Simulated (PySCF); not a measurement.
Gas-phase reaction: 2 ethylsilane + 4 HCOOH ⇌ 2 Si(OH)3OCH3 + 3 C2H4

Method: PySCF energies (xtb for GFN2) plus ideal-gas RRHO corrections (1 bar). † marks an energy on the PBE0/def2-TZVP geometry and frequencies; other levels use their own. 6-31G* has spherical d functions here. All species are closed-shell singlets. Si(OH)3OCH3: computed as isolated molecules; such fragments, hydroxides, amides, oligomers or adducts are transient or little studied in the gas.

| level | ΔH°(298 K), kJ |
|---|---|
| GFN2-xTB | ? |
| HF/6-31G* | -673 |
| HF/def2-TZVP† | ? |
| M06-2X/def2-TZVP† | -879 |
| ωB97M-V/def2-TZVP† | -803 |

Q: What belongs in the gaps?

A: 
- GFN2-xTB, ΔH°(298 K), kJ: -686
- HF/def2-TZVP†, ΔH°(298 K), kJ: -842
